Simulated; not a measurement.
Mean bond length (Å) of eight compounds of closed-shell metals: PBE-D3(BJ) beside B3LYP-D3(BJ), computed with an electronic-structure code for isolated molecules in the bases named; differences from unrounded values. The eight are the first of their class met in an unordered collection, after screening for sound electronic states; none was chosen by its value. Each level has its own optimised geometry.

```tsv
molecule	basis	B3LYP-D3(BJ)	PBE-D3(BJ)	difference
Zn(iPr)(OH) (C3H8OZn), SMILES C[CH](C)[Zn][OH]	def2-SVP	1.293	1.298	0.005
Al(All)(H)(OMe) (C₄H₉AlO), SMILES C=C[CH2][AlH][O]C	def2-SVP	1.307	1.316	0.009
Al(Cl)(Me)(Et) (C3H8AlCl), SMILES C[CH2][Al]([CH3])[Cl]	def2-SVP	1.367	1.374	0.007
Al(F)(Cl)2(OH2) (AlCl2FH2O), SMILES O.[F][Al]([Cl])[Cl] (of its parts, which are bonded in the computed structure), neutral, multiplicity 1	def2-SVP	1.635	1.645	0.011
C₂H₅AlF₂, SMILES C[CH2][Al]([F])[F]	def2-SVP	1.369	1.377	0.008
Al(F)2(Me)(SH2) (CH5AlF2S), SMILES S.[CH3][Al]([F])[F] (of its parts, which are bonded in the computed structure), neutral, multiplicity 1	def2-SVP	1.546	1.554	0.008
Ga(Cl)3(OH2) (Cl₃GaH₂O), SMILES O.[Ga]([Cl])([Cl])[Cl] (of its parts, which are bonded in the computed structure), neutral, multiplicity 1	def2-SVP	1.756	1.764	0.008
Al(F)(OH)(SMe) (CH4AlFOS), SMILES C[S][Al]([OH])[F]	def2-SVP	1.453	1.462	0.009
```

PBE-D3(BJ) lies below B3LYP-D3(BJ) in 0 and above it in 8 of the eight; the mean signed difference is 0.008 and the largest 0.011 Å.
